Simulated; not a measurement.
The numbers below are computed, except where a source is named.
Species: the technetium ion Tc2+. Configuration: [Ar] 3d10 4s2 4p5 4d5 5p1 (not the ground configuration).

Level of theory: scalar-relativistic Kohn-Sham, r2SCAN, spin-polarised, spherical densities, finite nucleus; open shells are filled with parallel spins first (spin-orbit coupling, left out, can overturn this in heavy ions); meta-GGA in the generalised Kohn-Sham scheme; Fermi nuclear charge, rms radius 4.4112 fm (a radial shooting solver on a logarithmic mesh with Libxc functionals).

Energy parts (eV):
| part | energy |
|---|---|
| total | -116566.693 |
| kinetic | 120368.590 |
| electron-nucleus | -279971.353 |
| Hartree | 46525.135 |
| exchange-correlation | -3489.064 |

Orbitals (lengths in bohr, moments of r in powers of bohr; r(max) is where P^2 peaks):
| orbital | occ. | eigenvalue (eV) | r(max) | <1/r> | <r> | <r^4> |
|---|---|---|---|---|---|---|
| 1s up | 1 | -20938.56 | 0.02228 | 44.70 | 0.03429 | 6.533e-06 |
| 1s down | 1 | -20938.27 | 0.02228 | 44.70 | 0.03429 | 6.533e-06 |
| 2s up | 1 | -3021.290 | 0.1261 | 10.10 | 0.1495 | 0.001197 |
| 2s down | 1 | -3020.115 | 0.1261 | 10.10 | 0.1495 | 0.001197 |
| 2p up | 3 | -2704.013 | 0.1009 | 9.793 | 0.1304 | 0.0008598 |
| 2p down | 3 | -2702.973 | 0.1009 | 9.795 | 0.1304 | 0.0008591 |
| 3s up | 1 | -551.8687 | 0.3716 | 3.493 | 0.4142 | 0.05973 |
| 3s down | 1 | -551.3138 | 0.3718 | 3.490 | 0.4143 | 0.05958 |
| 3p up | 3 | -446.8119 | 0.3652 | 3.319 | 0.4155 | 0.06572 |
| 3p down | 3 | -446.0733 | 0.3655 | 3.316 | 0.4156 | 0.06539 |
| 3d up | 5 | -277.3764 | 0.3120 | 3.082 | 0.3989 | 0.07036 |
| 3d down | 5 | -276.1574 | 0.3125 | 3.081 | 0.3986 | 0.06945 |
| 4s up | 1 | -101.0004 | 0.9512 | 1.289 | 1.055 | 2.354 |
| 4s down | 1 | -94.4593 | 0.9429 | 1.302 | 1.048 | 2.320 |
| 4p up | 3 | -71.9109 | 1.021 | 1.158 | 1.157 | 3.599 |
| 4p down | 2 | -65.0466 | 1.012 | 1.170 | 1.150 | 3.557 |
| 4d up | 5 | -30.0377 | 1.222 | 0.8786 | 1.500 | 12.43 |
| 4d down | 0 | -22.7558 | 1.212 | 0.8771 | 1.521 | 14.41 |
| 5p up | 1 | -15.5528 | 2.848 | 0.4029 | 3.181 | 190.1 |

The highest occupied level is 5p up at -15.553 eV. The configuration is held as typed, so some empty levels lie below it. The electron density at the nucleus is 1.022e+05 e/bohr^3 (large components only). The density falls to 0.001 e/bohr^3 at r = 4.17 bohr. Summed over all electrons, <r^2> = 38.38 bohr^2, which gives a Langevin (diamagnetic) susceptibility term of -30.4 x 10^-6 cm^3/mol.

The calculation behind this took 0.16 s of wall time on one thread of Arm Neoverse V2. The host was shared, so the time is rough.
